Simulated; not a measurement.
Reaction (ligand exchange at a Ge–C bond): `O[CH2][GeH2][SiH3]` + `C#CO` → `C#C[O][GeH2][SiH3]` + CH₃OH

Isolated molecules relaxed with PBE0-D4/def2-TZVP; ΔE leaves out vibrations. CBS: MP2 limit from def2 TZ/QZ plus the TZ coupled-cluster correction, frozen cores. This one scheme is used for every species. DFT in def2-TZVPP. For Ge outer-core shells are correlated without core-valence functions, which leaves a few kJ/mol of doubt a bond. Scalar relativity is left out up to krypton. One conformer a species, not always the lowest.

`O[CH2][GeH2][SiH3]`:

```xyz
12

O    -2.173    0.275    1.480
C    -1.295    0.563    0.410
Ge    0.258   -0.647    0.543
Si    1.784   -0.206   -1.233
H    -2.933    0.861    1.422
H    -0.931    1.598    0.443
H    -1.772    0.408   -0.567
H    -0.233   -2.104    0.470
H     0.949   -0.429    1.901
H     2.961   -1.110   -1.149
H     2.262    1.202   -1.168
H     1.122   -0.412   -2.550
```

`C#CO`:

Cartesian coordinates in Å:
```
C 0.030 -1.085 -0.247
C 0.131 0.095 -0.066
O 0.306 1.375 0.087
H -0.066 -2.131 -0.403
H -0.401 1.745 0.629
```

`C#C[O][GeH2][SiH3]`:

```xyz
11

C    -1.267   -0.482   -2.107
C    -0.108   -0.389   -1.798
O     1.125   -0.286   -1.460
Ge    1.483    0.084    0.310
Si   -0.614    0.308    1.424
H    -2.278   -0.573   -2.419
H     2.351   -1.102    0.762
H     2.340    1.358    0.244
H    -1.387    1.428    0.839
H    -1.365   -0.968    1.365
H    -0.280    0.622    2.840
```

CH₃OH:

Cartesian coordinates in Å:
```
C 0.090 -0.064 -0.338
O 0.292 0.156 1.039
H 1.074 -0.209 -0.787
H -0.387 0.791 -0.833
H -0.509 -0.962 -0.535
H -0.562 0.288 1.455
```

Q: Is it downhill or uphill in electronic energy at CCSD(T)/CBS, and by how much? (An estimate is asked.)

A: The calculation gave: Downhill: ΔE = -65.2 kJ/mol.

Q: What do these levels give: PBE-D4, B2PLYP, r2SCAN, MP2/def2-TZVPP, HF/def2-QZVPP, SCS-MP2/def2-QZVPP? (Estimate.)

A: the program gave: PBE-D4 -62.8, B2PLYP -71.2, r2SCAN -68.8, MP2/def2-TZVPP -70.0, HF/def2-QZVPP -81.3, SCS-MP2/def2-QZVPP -72.8 kJ/mol.

Largest T1 diagnostic among the species: 0.013.

The D4 term adds −3.8 kJ/mol with B3LYP and −2.2 kJ/mol with PBE0; it sums over pairs of atoms, weighted by their polarisabilities, and B3LYP, whose exchange is more repulsive, gets the larger term. In def2-TZVPP, CCSD(T) changes the Hartree–Fock value by +13.2 kJ/mol (the triples alone add −0.5 kJ/mol) and MP2 changes it by +9.9 kJ/mol.

B3LYP here is the variant with VWN-RPA as its local correlation; programs differ in this.

Wall-clock times of runs on species here (5 to 12 atoms): PBE-D4/def2-TZVPP single point (4 runs), 0.5 to 3.2 s each on 2 to 4 threads; PBE0-D4/def2-TZVPP single point (4 runs), 0.45 to 4.6 s each on 2 to 4 threads; PBE0-D4/def2-TZVP relaxation (4 runs), 3.5 to 33 s each on 2 to 4 threads; MP2/def2-QZVPP single point (2 runs), 32 to 34 s each on 4 threads; CCSD(T)/def2-QZVPP single point (2 runs), 33 to 87 s each on 2 to 4 threads; CCSD(T)/def2-TZVPP single point (4 runs), 2.7 s to 5.3 min each on 2 to 4 threads. They ran on Arm Neoverse V1 or Arm Neoverse V2 (where recorded). Some hosts were shared, and the program was a development build.
